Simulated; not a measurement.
Cost and result for the atomization energy of `[CH3][Al]([CH3])[OH]` (11 atoms, 10 bonds).

| atom | x (Å) | y (Å) | z (Å) |
| --- | --- | --- | --- |
| C1 | -0.463 | 1.778 | 0.223 |
| Al2 | 0.264 | -0.023 | 0.321 |
| C3 | -0.186 | -1.455 | -0.930 |
| O4 | 1.343 | -0.320 | 1.607 |
| H5 | -1.556 | 1.767 | 0.172 |
| H6 | -0.117 | 2.294 | -0.679 |
| H7 | -0.169 | 2.383 | 1.085 |
| H8 | -1.042 | -2.032 | -0.561 |
| H9 | 0.634 | -2.163 | -1.076 |
| H10 | -0.471 | -1.063 | -1.911 |
| H11 | 1.764 | -1.166 | 1.749 |

Total charge 0; spin multiplicity 1. The geometry is a stationary point of PBE0-D4/def2-TZVP. It is one conformer, not always the lowest. Program: an electronic-structure code. All runs use 2 threads of a server CPU on a shared host. Times are those of one run each, without the atoms' runs, and a repeat can differ threefold. Electronic energies, without spin–orbit coupling; frozen cores. CCSD(T)/CBS adds CCSD(T) − MP2 in def2-TZVPP to the MP2 limit, and its time is that of the two runs behind it. T1 = 0.011. B3LYP takes the VWN-RPA correlation (the form of Gaussian; ORCA's B3LYP/G).

CCSD(T)/CBS is a level of theory with its own doubt, some kJ/mol a heavy atom from the limit and from the frozen cores, so smaller differences don't rank the functionals.

| level | functions | wall time |
| --- | --- | --- |
| PBE-D4/def2-TZVPP (with forces) | 233 | 5.5 s |
| PBE0-D4/def2-TZVPP | 233 | 6.5 s |
| BHLYP-D4/def2-TZVPP | 233 | 6.5 s |
| CCSD(T)/def2-SVP | 95 | 7.5 s |
| B3LYP-D4/def2-TZVPP (with forces) | 233 | 10 s |
| B2PLYP/def2-TZVPP | 233 | 11 s |
| r2SCAN-D4/def2-TZVPP (with forces) | 233 | 11 s |
| PBE-QIDH/def2-TZVPP | 233 | 11 s |
| B97M-V/def2-TZVPP | 233 | 21 s |
| ωB97M-V/def2-TZVPP (with forces) | 233 | 25 s |
| MP2/def2-QZVPP | 451 | 44 s |
| CCSD(T)/def2-TZVPP | 233 | 3.5 min |
| CCSD(T)/CBS(def2) | – | 4.2 min |

Question: What atomization energy does each give, and how far from CCSD(T)/CBS? (Estimate.)

Answer: the program gave:
```json
{"level": "PBE-D4/def2-TZVPP (with forces)", "atomization (kcal/mol)": "984.5", "difference from CCSD(T)/CBS": "5.9", "per bond": "0.6"}
{"level": "PBE0-D4/def2-TZVPP", "atomization (kcal/mol)": "972.0", "difference from CCSD(T)/CBS": "-6.6", "per bond": "-0.7"}
{"level": "BHLYP-D4/def2-TZVPP", "atomization (kcal/mol)": "951.8", "difference from CCSD(T)/CBS": "-26.8", "per bond": "-2.7"}
{"level": "CCSD(T)/def2-SVP", "atomization (kcal/mol)": "925.8", "difference from CCSD(T)/CBS": "-52.8", "per bond": "-5.3"}
{"level": "B3LYP-D4/def2-TZVPP (with forces)", "atomization (kcal/mol)": "974.7", "difference from CCSD(T)/CBS": "-3.9", "per bond": "-0.4"}
{"level": "B2PLYP/def2-TZVPP", "atomization (kcal/mol)": "967.0", "difference from CCSD(T)/CBS": "-11.6", "per bond": "-1.2"}
{"level": "r2SCAN-D4/def2-TZVPP (with forces)", "atomization (kcal/mol)": "978.9", "difference from CCSD(T)/CBS": "0.3", "per bond": "0.0"}
{"level": "PBE-QIDH/def2-TZVPP", "atomization (kcal/mol)": "968.7", "difference from CCSD(T)/CBS": "-9.9", "per bond": "-1.0"}
{"level": "B97M-V/def2-TZVPP", "atomization (kcal/mol)": "978.7", "difference from CCSD(T)/CBS": "0.1", "per bond": "0.0"}
{"level": "ωB97M-V/def2-TZVPP (with forces)", "atomization (kcal/mol)": "978.6", "difference from CCSD(T)/CBS": "0.0", "per bond": "0.0"}
{"level": "MP2/def2-QZVPP", "atomization (kcal/mol)": "980.8", "difference from CCSD(T)/CBS": "2.2", "per bond": "0.2"}
{"level": "CCSD(T)/def2-TZVPP", "atomization (kcal/mol)": "955.3", "difference from CCSD(T)/CBS": "-23.3", "per bond": "-2.3"}
{"level": "CCSD(T)/CBS(def2)", "atomization (kcal/mol)": "978.6", "difference from CCSD(T)/CBS": "0.0", "per bond": "0.0"}
```

From BLYP to BHLYP (50 % exact exchange), in def2-TZVPP and without D4, the atomization energy moves by −14.9 kcal/mol: exact exchange takes away binding that semilocal exchange gives to molecules. At CCSD(T), def2-SVP lies −52.8 kcal/mol from the extrapolated value and def2-TZVPP −23.3 kcal/mol: correlation converges slowly with the basis, and small sets miss more of it in the bonded molecule than in its fragments. The D4 term adds +6.1 kcal/mol with B3LYP and +3.2 kcal/mol with PBE0; it sums over pairs of atoms, weighted by their polarisabilities, and B3LYP, whose exchange is more repulsive, gets the larger term.
